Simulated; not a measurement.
Reactions of ClF₂H₃SiSn, SMILES `[F][Sn]([F])([SiH3])[Cl]`.

Gas-phase electronic energies from the program, PBE0-D4/def2-TZVP geometries. CBS: MP2 limit from def2 TZ/QZ plus the TZ coupled-cluster correction, frozen cores. Double bonds are as drawn, so ΔE can hold a change between cis and trans. Functionals use def2-TZVPP. def2 core potentials past Kr. For Br, Ge, Sn outer-core shells are correlated without core-valence functions, which leaves a few kJ/mol of doubt a bond. Scalar relativity is left out up to krypton. One conformer a species, not always the lowest.

```
                                                                                                                                                           reaction  CCSD(T)/CBS(def2) (kcal/mol)
                                                                      `[F][Sn]([F])([SiH3])[Cl]` + `[OH][SnH2][Br]` → `[OH][Sn]([F])([F])[SiH3]` + `[Cl][SnH2][Br]`                          -1.9
`[F][Sn]([F])([SiH3])[Cl]` + `[OH][Al-]1([Cl])[O]C(C(F)(F)F)=CC(C(F)(F)F)=[O+]1` → `[F][Sn]([SiH3])([Cl])[Cl]` + `[OH][Al-]1([F])[O]C(C(F)(F)F)=CC(C(F)(F)F)=[O+]1`                             ?
                                                                      `[F][Sn]([F])([SiH3])[Cl]` + `Br[SiH](Br)Br` → `[F][Sn]([F])([Cl])[Br]` + `[SiH3][SiH](Br)Br`                          10.4
                                                                `[F][Sn]([F])([SiH3])[Cl]` + `Cl[SiH2]O[SiH2]Cl` → `[F][Sn]([SiH3])([Cl])[Cl]` + `F[SiH2]O[SiH2]Cl`                         -18.8
                                                  `[F][Sn]([F])([SiH3])[Cl]` + `[CH3][Sn]([CH3])([F])[F]` → `[CH3][Sn]([F])([F])[SiH3]` + `[CH3][Sn]([F])([F])[Cl]`                           1.3
                                                                        `[F][Sn]([F])([SiH3])[Cl]` + `CO[SiH](C)N` → `[CH3][Sn]([F])([F])[Cl]` + `CO[SiH](N)[SiH3]`                          11.7
                                                                             `[F][Sn]([F])([SiH3])[Cl]` + `CC1=C[SiH2]1` → `[F][SnH]([F])[SiH3]` + `ClCC1=C[SiH2]1`                             ?
                                                                        `[F][Sn]([F])([SiH3])[Cl]` + `F/C(Br)=C/Br` → `F/C(Br)=C\[SiH3]` + `[F][Sn]([F])([Cl])[Br]`                             ?
                                                              `[F][Sn]([F])([SiH3])[Cl]` + `Cl[SiH2][S][GeH3]` → `[F][Sn]([F])([Cl])[Cl]` + `[SiH3][SiH2][S][GeH3]`                          16.5
                                                                        `[F][Sn]([F])([SiH3])[Cl]` + `ClC1O[SiH2]1` → `[SiH3]C1O[SiH2]1` + `[F][Sn]([F])([Cl])[Cl]`                         -19.1
```

Task: Fill in the missing values. (Estimate.)

Result: the program gave: `[F][Sn]([F])([SiH3])[Cl]` + `[OH][Al-]1([Cl])[O]C(C(F)(F)F)=CC(C(F)(F)F)=[O+]1` → `[F][Sn]([SiH3])([Cl])[Cl]` + `[OH][Al-]1([F])[O]C(C(F)(F)F)=CC(C(F)(F)F)=[O+]1`: -15.1 kcal/mol; `[F][Sn]([F])([SiH3])[Cl]` + `CC1=C[SiH2]1` → `[F][SnH]([F])[SiH3]` + `ClCC1=C[SiH2]1`: +39.9 kcal/mol; `[F][Sn]([F])([SiH3])[Cl]` + `F/C(Br)=C/Br` → `F/C(Br)=C\[SiH3]` + `[F][Sn]([F])([Cl])[Br]`: -28.5 kcal/mol.

Largest T1 diagnostic: 0.015, for `[OH][Al-]1([F])[O]C(C(F)(F)F)=CC(C(F)(F)F)=[O+]1`.

Wall times of runs on species here (5 to 18 atoms): PBE0-D4/def2-TZVPP single point (27 runs), 1.6 to 6 s each on 2 to 11 threads, plus one NVIDIA H100 GPU for 4 of the runs; PBE0-D4/def2-TZVP relaxation (27 runs), 8.5 s to 2.4 min each on 2 to 11 threads, plus one NVIDIA H100 GPU for 6 of the runs; CCSD(T)/def2-TZVPP single point (27 runs), 3.1 s to 7.6 min each on 2 to 11 threads, plus one NVIDIA H100 GPU for 6 of the runs; PBE0-D4/def2-TZVP vibrational analysis (19 runs), 30 s to 4.3 min each on 2 to 4 threads. They ran on various AMD EPYC, Arm Neoverse and Intel Xeon processors (where recorded). Some hosts and some GPUs were shared with other jobs. The program was a development build.
